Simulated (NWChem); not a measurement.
Molecule: GaNH₄OF₂; SMILES of its parts N.[F][Ga]([F])[OH]

```xyz
9

Ga     0.0148    -0.0584    -0.1891
F     -1.4690    -1.0404    -0.3067
F      1.5048    -1.0327    -0.0860
O      0.0669     1.5917    -0.9330
H      0.1991     1.5633    -1.8968
N     -0.1433     0.5825     1.7761
H      0.6511     0.2403     2.3337
H     -1.0167     0.2394     2.1986
H     -0.1447     1.6121     1.7920
```
Atoms are numbered in this order, from 1.

Program: NWChem. All runs use the structure optimised with PBE-D3(BJ)/def2-SVP.

For level Hartree-Fock/cc-pVDZ:

```
Property          Value
----------------  -----
orbital gap (eV)  16.04
```

**Question.** Estimate the same quantities for level Hartree-Fock/aug-cc-pVDZ.

**Answer.** The orbital gap (eV) is 13.55.
